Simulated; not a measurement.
Nb(CH2)Cl3 (CH₂Cl₃Nb), 7 atoms. Hardware: 4 threads of Intel Xeon Platinum 8488C on a shared host.

In the def2 sets Nb takes a core potential; there is no spin–orbit coupling. Correlated methods freeze 16 core orbitals; core or outer-core shells of Nb are correlated, in sets that lack core-valence functions.

Problem. How many basis functions does each of these runs have, and roughly what does it cost? PBE-D4/def2-SVP, charge 0 singlet, relaxation, 6 steps; PBE0-D4/def2-TZVP, charge 1 doublet at the geometry of the charge 0 singlet, energy, from earlier orbitals; CCSD(T)/def2-TZVP, charge 0 singlet, energy, from earlier orbitals; PBE-D4/def2-TZVPD, charge -1 doublet at the geometry of the charge 0 singlet, energy, from earlier orbitals; PBE-D4/def2-SVP, charge 0 singlet, energy, from earlier orbitals; LC-ωPBE/def2-TZVP, charge 0 singlet, energy, from earlier orbitals; r2SCAN-D4/def2-TZVP, charge 0 singlet, energy and forces, from earlier orbitals; PBE-D4/def2-TZVPD, charge 0 singlet, energy, from earlier orbitals; PBE0-D4/def2-SVP, charge 1 doublet at the geometry of the charge 0 singlet, energy with a search over starts; HF/def2-TZVP, charge 0 singlet, energy, from earlier orbitals; PBE0-D4/def2-TZVP, charge 0 triplet at the geometry of the charge 0 singlet, energy; r2SCAN-D4/def2-TZVPD, charge 0 singlet, energy, from earlier orbitals.

Solution. Other jobs shared the machine, so times can vary by a factor of up to 3. A dash marks memory too small to be measured apart from the calling script's.

```json
{"run": "PBE-D4/def2-SVP, charge 0 singlet, energy, from earlier orbitals", "functions": "109", "fitting or Cholesky vectors": "1136", "wall time": "0.75 s", "peak host memory (GiB)": "–"}
{"run": "HF/def2-TZVP, charge 0 singlet, energy, from earlier orbitals", "functions": "194", "fitting or Cholesky vectors": "1736", "wall time": "1.5 s", "peak host memory (GiB)": "0.61"}
{"run": "PBE-D4/def2-TZVPD, charge 0 singlet, energy, from earlier orbitals", "functions": "233", "fitting or Cholesky vectors": "1434", "wall time": "2 s", "peak host memory (GiB)": "–"}
{"run": "LC-ωPBE/def2-TZVP, charge 0 singlet, energy, from earlier orbitals", "functions": "194", "fitting or Cholesky vectors": "1354", "wall time": "2.1 s", "peak host memory (GiB)": "–"}
{"run": "PBE0-D4/def2-SVP, charge 1 doublet at the geometry of the charge 0 singlet, energy with a search over starts", "functions": "109", "fitting or Cholesky vectors": "1052", "wall time": "2.2 s", "peak host memory (GiB)": "–"}
{"run": "r2SCAN-D4/def2-TZVP, charge 0 singlet, energy and forces, from earlier orbitals", "functions": "194", "fitting or Cholesky vectors": "1354", "wall time": "3 s", "peak host memory (GiB)": "–"}
{"run": "PBE-D4/def2-TZVPD, charge -1 doublet at the geometry of the charge 0 singlet, energy, from earlier orbitals", "functions": "233", "fitting or Cholesky vectors": "1434", "wall time": "3.2 s", "peak host memory (GiB)": "–"}
{"run": "r2SCAN-D4/def2-TZVPD, charge 0 singlet, energy, from earlier orbitals", "functions": "233", "fitting or Cholesky vectors": "1434", "wall time": "3.2 s", "peak host memory (GiB)": "–"}
{"run": "PBE0-D4/def2-TZVP, charge 1 doublet at the geometry of the charge 0 singlet, energy, from earlier orbitals", "functions": "194", "fitting or Cholesky vectors": "1443", "wall time": "4 s", "peak host memory (GiB)": "0.8"}
{"run": "PBE0-D4/def2-TZVP, charge 0 triplet at the geometry of the charge 0 singlet, energy", "functions": "194", "fitting or Cholesky vectors": "1443", "wall time": "5.5 s", "peak host memory (GiB)": "0.84"}
{"run": "PBE-D4/def2-SVP, charge 0 singlet, relaxation, 6 steps", "functions": "109", "fitting or Cholesky vectors": "1136", "wall time": "6.5 s", "peak host memory (GiB)": "–"}
{"run": "CCSD(T)/def2-TZVP, charge 0 singlet, energy, from earlier orbitals", "functions": "194", "fitting or Cholesky vectors": "1286", "wall time": "49 s", "peak host memory (GiB)": "2.5"}
```
